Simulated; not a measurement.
BFH2 (SMILES BF) moved off its minimum; all values from the program, cores frozen in correlated methods.
(charge 0, multiplicity 1)
```xyz
4

B     -0.0533    -0.2741    -0.4382
H     -1.1478    -0.3406    -1.0462
H      0.8161    -0.8964    -1.0110
F      0.1145     0.3374     0.6230
```

### Question
Give the forces (eV/Å), the total energy and the dipole at CCSD(T)/aug-cc-pVTZ.

### Answer

| atom | Fx | Fy | Fz |
|---|---|---|---|
| B1 | -1.467 | -3.023 | -5.389 |
| H2 | 0.647 | 0.413 | 0.908 |
| H3 | 0.210 | 0.305 | 0.535 |
| F4 | 0.610 | 2.305 | 3.946 |
Energy -125.7531 hartree, dipole 0.23 D.
